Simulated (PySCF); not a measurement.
# Unknown: peak-picked proton spectrum

Formula C₉H₁₀O₂. The spectrum was simulated from the full spin Hamiltonian at 90 MHz with 1.2 Hz Lorentzian lines, from shifts rounded to 0.01 ppm and J to 0.1 Hz, couplings under 1 Hz left out.

Maxima in ppm (height), grouped by integral:
2H: 8.437 (20), 8.420 (28), 8.385 (15), 8.370 (20), 8.361 (20), 8.350 (18), 8.329 (30), 8.266 (2)
3H: 7.724 (2), 7.665 (6), 7.652 (8), 7.607 (56), 7.591 (53), 7.556 (18), 7.538 (22), 7.528 (30), 7.470 (7), 7.427 (3), 7.415 (3)
2H: 4.492 (15), 4.405 (47), 4.318 (50), 4.232 (18)
3H: 1.446 (52), 1.359 (100), 1.272 (46)

[PySCF: shieldings: GIAO PBE0/pcSseg-1; J: B3LYP/pcJ-1 (without the spin–dipole term); PBE0-D3(BJ)/def2-SVP geometry; rapidly exchanging positions averaged; in vacuum; one conformer; relativity neglected]

δ = σ(ref) − σ, references computed at the same level: ¹H (σref 31.27) against TMS.

Problem. Analyse the multiplets.

Solution. ¹H NMR (90 MHz, computed): δ 8.38 (m, 2H), 7.62 (m, 1H), 7.55 (m, 2H), 4.36 (q, J = 7.8 Hz, 2H), 1.36 (t, J = 7.8 Hz, 3H). These are first-order names from the parameters used; overlap and second-order distortion can hide them in the list.

Problem. What is the compound?

Solution. `CCOC(=O)c1ccccc1`.

Mapped SMILES: `[CH3:1][CH2:2][O:3][C:4](=[O:5])[c:6]1[cH:7][cH:8][cH:9][cH:10][cH:11]1` (H(Xn): hydrogen on atom n).

1. δ 8.38: H(C7)/H(C11), hydrogen on an aromatic CH, coupled to H(C8)/H(C10) (8.8 Hz), H(C9) (1.0 Hz).
2. δ 7.62: H(C9), hydrogen on an aromatic CH, coupled to H(C8)/H(C10) (8.3 Hz), H(C7)/H(C11) (1.0 Hz).
3. δ 7.55: H(C8)/H(C10), hydrogen on an aromatic CH, coupled to H(C7)/H(C11) and H(C9) (8.5 Hz).
4. δ 4.36: H(C2), hydrogen on an sp3 CH2 bonded to O, coupled to H(C1) (7.8 Hz).
5. δ 1.36: H(C1), hydrogen on a methyl carbon, coupled to H(C2) (7.8 Hz).

This is the structure that produced the data.

Splittings below 1 Hz are ignored in the labels, and close J values are merged. Couplings among chemically equivalent protons are left out too, so labels in AA′BB′ or AA′XX′ sets are apparent multiplicities. Unscaled 3J(H,H) at this level run about 10 % above measured values.

Wall time of the runs with 21 atoms in the input: PBE0/pcSseg-1 NMR shielding, 26 s; B3LYP/pcJ-1 indirect spin-spin coupling, 56 s. They ran on 2 threads of Intel Xeon 6975P-C. This isn't a like-for-like benchmark. The hosts were shared with other jobs, which can slow a run.
